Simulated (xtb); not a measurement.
xtb input (GFN2-xTB):

```bash
xtb mol.xyz --gfn 2 --ohess tight --chrg -1 --uhf 1
```
mol.xyz:
```
4

Al    -0.01361214    -0.00981702     0.03296095
H      0.68848036    -0.40877907     1.32083644
H     -0.34585604     1.49629222    -0.22346763
H     -0.32689757    -1.05630590    -1.04182612
```

Output:

```
-----------------------------------------------------------
     |                   =====================                   |
     |                           x T B                           |
     |                   =====================                   |
     |                         S. Grimme                         |
     |          Mulliken Center for Theoretical Chemistry        |
     |                    University of Bonn                     |
      -----------------------------------------------------------

   xtb is free software: you can redistribute it and/or modify it under
   the terms of the GNU Lesser General Public License as published by
   the Free Software Foundation, either version 3 of the License, or
   (at your option) any later version.

   xtb is distributed in the hope that it will be useful,
   but WITHOUT ANY WARRANTY; without even the implied warranty of
   MERCHANTABILITY or FITNESS FOR A PARTICULAR PURPOSE.  See the
   GNU Lesser General Public License for more details.

   Cite this work as:
   * C. Bannwarth, E. Caldeweyher, S. Ehlert, A. Hansen, P. Pracht,
     J. Seibert, S. Spicher, S. Grimme, WIREs Comput. Mol. Sci., 2020, 11,
     e01493. DOI: 10.1002/wcms.1493

   for GFN2-xTB:
   * C. Bannwarth, S. Ehlert and S. Grimme., J. Chem. Theory Comput., 2019,
     15, 1652-1671. DOI: 10.1021/acs.jctc.8b01176
   for GFN1-xTB:
   * S. Grimme, C. Bannwarth, P. Shushkov, J. Chem. Theory Comput., 2017,
     13, 1989-2009. DOI: 10.1021/acs.jctc.7b00118
   for GFN0-xTB:
   * P. Pracht, E. Caldeweyher, S. Ehlert, S. Grimme, ChemRxiv, 2019, preprint.
     DOI: 10.26434/chemrxiv.8326202.v1
   for GFN-FF:
   * S. Spicher and S. Grimme, Angew. Chem. Int. Ed., 2020, 59, 15665-15673.
     DOI: 10.1002/anie.202004239

   for ALPB and GBSA implicit solvation:
   * S. Ehlert, M. Stahn, S. Spicher, S. Grimme, J. Chem. Theory Comput.,
     2021, 17, 4250-4261. DOI: 10.1021/acs.jctc.1c00471

   for ddCOSMO and CPCM-X implicit solvation:
   * M. Stahn, S. Ehlert, S. Grimme, J. Phys. Chem. A,
     2023, XX, XXXX-XXXX. DOI: 10.1021/acs.jpca.3c04382

   for DFT-D4:
   * E. Caldeweyher, C. Bannwarth and S. Grimme, J. Chem. Phys., 2017,
     147, 034112. DOI: 10.1063/1.4993215
   * E. Caldeweyher, S. Ehlert, A. Hansen, H. Neugebauer, S. Spicher,
     C. Bannwarth and S. Grimme, J. Chem. Phys., 2019, 150, 154122.
     DOI: 10.1063/1.5090222
   * E. Caldeweyher, J.-M. Mewes, S. Ehlert and S. Grimme, Phys. Chem. Chem. Phys.
     2020, 22, 8499-8512. DOI: 10.1039/D0CP00502A

   for sTDA-xTB:
   * S. Grimme and C. Bannwarth, J. Chem. Phys., 2016, 145, 054103.
     DOI: 10.1063/1.4959605

   in the mass-spec context:
   * V. Asgeirsson, C. Bauer and S. Grimme, Chem. Sci., 2017, 8, 4879.
[...]
     4   1 H    0.864 --     1 Al   0.825
 ---------------------------------------------------------------------------

Topologies differ in total number of bonds
Writing topology from bond orders to xtbtopo.mol

molecular dipole:
                 x           y           z       tot (Debye)
 q only:       -0.449      -0.079       0.169
Refinement of some symmetry elements was terminated before convergence was reached.
Some symmetry elements may remain unidentified.
Molecule has the following symmetry elements: (C3) 3*(sigma)
It seems to be the C3v point group
   full:       -0.305      -0.057       0.101       0.830
molecular quadrupole (traceless):
                xx          xy          yy          xz          yz          zz
 q only:        3.081       0.804      -2.074      -2.510      -0.384      -1.007
  q+dip:        2.661       0.695      -1.788      -2.162      -0.332      -0.873
   full:        2.286       0.597      -1.537      -1.860      -0.285      -0.749

           -------------------------------------------------
          |                Geometry Summary                 |
           -------------------------------------------------

      molecular mass/u    :       30.0053608
   center of mass at/Å    :       -0.4431717      -0.0627917       0.2307476
  moments of inertia/u·Å² :        0.4985353E+01   0.4986099E+01   0.6809938E+01
rotational constants/cm⁻¹ :        0.3381432E+01   0.3380926E+01   0.2475446E+01

           -------------------------------------------------
          |               Frequency Printout                |
           -------------------------------------------------
 projected vibrational frequencies (cm⁻¹)
eigval :       -0.00    -0.00     0.00     0.00     0.00     0.00
eigval :      528.19   528.23   871.02  1074.87  1075.48  1145.70
 reduced masses (amu)
   1:  2.50   2: 15.63   3: 23.73   4: 21.75   5: 11.23   6:  2.94   7:  1.51   8:  1.51
   9:  2.81  10:  2.30  11:  2.30  12:  1.82
 IR intensities (km·mol⁻¹)
   1: 44.95   2: 73.41   3: 18.62   4: 23.57   5: 38.46   6: 76.37   7: 53.83   8: 53.96
   9:572.23  10:******  11:******  12:267.33
 Raman intensities (Ä⁴*amu⁻¹)
   1:  0.00   2:  0.00   3:  0.00   4:  0.00   5:  0.00   6:  0.00   7:  0.00   8:  0.00
   9:  0.00  10:  0.00  11:  0.00  12:  0.00
 output can be read by thermo (or use thermo option).
 writing <g98.out> molden fake output.
 recommended (thermochemical) frequency scaling factor: 1.0
           -------------------------------------------------
          |             Thermodynamic Functions             |
           -------------------------------------------------

c3v symmetry found (for desy threshold:  0.10E+00) used in thermo

          ...................................................
          :                      SETUP                      :
          :.................................................:
          :  # frequencies                           6      :
          :  # imaginary freq.                       0      :
          :  linear?                             false      :
          :  only rotor calc.                    false      :
          :  symmetry                              c3v      :
          :  rotational number                       3      :
          :  scaling factor                  1.0000000      :
          :  rotor cutoff                   50.0000000 cm⁻¹ :
          :  imag. cutoff                  -20.0000000 cm⁻¹ :
          :.................................................:

    mode    ω/cm⁻¹     T·S(HO)/kcal·mol⁻¹    T·S(FR)/kcal·mol⁻¹   T·S(vib)
   ------------------------------------------------------------------------
   ------------------------------------------------------------------------

   temp. (K)  partition function   enthalpy   heat capacity  entropy
                                   cal/mol     cal/K/mol   cal/K/mol   J/K/mol
 298.15  VIB   1.21                  341.461      3.763      1.529
         ROT   331.                  888.752      2.981     14.513
         INT   402.                 1230.213      6.744     16.042
         TR   0.159E+27             1481.254      4.968     36.113
         TOT                        2711.4669    11.7120    52.1553   218.2177

       T/K    H(0)-H(T)+PV         H(T)/Eh          T*S/Eh         G(T)/Eh
   ------------------------------------------------------------------------
    298.15    0.432100E-02    0.162210E-01    0.247807E-01   -0.855966E-02
   ------------------------------------------------------------------------

         :::::::::::::::::::::::::::::::::::::::::::::::::::::
         ::                  THERMODYNAMIC                  ::
Note: The following floating-point exceptions are signalling: IEEE_DENORMAL
normal termination of xtb
         :::::::::::::::::::::::::::::::::::::::::::::::::::::
         :: total free energy          -2.730256146736 Eh   ::
         ::.................................................::
         :: total energy               -2.721696490972 Eh   ::
         :: zero point energy           0.011900002587 Eh   ::
         :: G(RRHO) w/o ZPVE           -0.020459658351 Eh   ::
         :: G(RRHO) contrib.           -0.008559655764 Eh   ::
         :::::::::::::::::::::::::::::::::::::::::::::::::::::

optimized geometry written to: xtbopt.xyz

           -------------------------------------------------
          | TOTAL ENERGY               -2.721696490972 Eh   |
          | TOTAL ENTHALPY             -2.705475490824 Eh   |
          | TOTAL FREE ENERGY          -2.730256146736 Eh   |
          | GRADIENT NORM               0.000028164506 Eh/α |
          | HOMO-LUMO GAP               2.547860961495 eV   |
           -------------------------------------------------

------------------------------------------------------------------------
------------------------------------------------------------------------
 total:
 SCF:
 ANC optimizer:
 analytical hessian:
```
